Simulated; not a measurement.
Two structures of CH₅AlCl₂O, closed shell, reached by relaxing down either side of one saddle point (PBE0-D4/def2-TZVP). Energies are electronic, without zero-point energy. Basis: def2-TZVPP and def2-QZVPP; cores frozen in the correlated methods. Extrapolation: Hartree–Fock as exp(−7.88 √X), correlation as X^−2.97. First:

```
10
angstrom
Al -1.5575 0.1049 -0.1299
H -2.5211 -0.8262 0.6972
Cl -1.2780 -0.3831 -2.1835
Cl -1.4685 2.1815 0.2813
H 0.2194 -1.4185 0.6755
O 0.1551 -0.4607 0.5902
C 1.3968 0.0897 0.1001
H 1.2684 1.1691 0.1043
H 2.1992 -0.1955 0.7787
H 1.5864 -0.2613 -0.9139
```

Second:

Al1  (-1.075, 0.620, -0.257)
H2  (-1.888, -1.360, 0.655)
Cl3  (-1.495, -0.251, -2.107)
Cl4  (-2.512, 1.798, 0.672)
H5  (-1.336, -1.185, 1.138)
O6  (0.476, 0.607, 0.358)
C7  (1.700, 0.054, -0.040)
H8  (2.457, 0.841, -0.104)
H9  (2.036, -0.680, 0.700)
H10  (1.637, -0.444, -1.014)
(Å)

**Question.** Which bonds change from the first to the second?

**Answer.** AlHCl₂ ([Cl][AlH][Cl]) + CH₄O ([CH3][OH]) → CH₃AlCl₂O ([CH3][O][Al]([Cl])[Cl]) + H₂; bonds formed: H2–H5; dative contacts that become bonds: Al1–O6; bonds broken: Al1–H2, H5–O6.

**Question.** Give the saddle point's structure and its height above each. (To be estimated.)

**Answer.** Computed: 97.9 kJ/mol above the first and 93.9 kJ/mol above the second (CCSD(T) at an estimated basis limit (MP2 extrapolated from triple and quadruple zeta, plus CCSD(T) − MP2 in triple zeta)).
Al1  (-1.371, 0.382, -0.188)
H2  (-1.572, -1.105, 0.716)
Cl3  (-1.368, 0.018, -2.249)
Cl4  (-2.516, 1.943, 0.583)
H5  (-0.564, -0.846, 0.817)
O6  (0.233, 0.085, 0.577)
C7  (1.534, -0.092, 0.036)
H8  (1.954, 0.887, -0.201)
H9  (2.165, -0.575, 0.783)
H10  (1.506, -0.697, -0.873)
(Å)

No T1 diagnostic of these runs exceeds 0.011.

The step is the kind of ligand exchange by which a precursor binds to a hydroxyl group, or is hydrolysed, in atomic layer deposition of oxides.

Labels in which every atom is bracketed show which atoms are joined, not bond orders.

For scale, one of the runs: CCSD(T)/def2-TZVPP, 258 basis functions, launched by `dft run in.yaml --threads 8 --pin off --events-out ev --progress --plain --max-ram 19148MiB`. Time: 110 s of wall clock on 8 CPU threads of an Arm Neoverse V1; the host was shared. Peak host memory: 5.6 GiB.
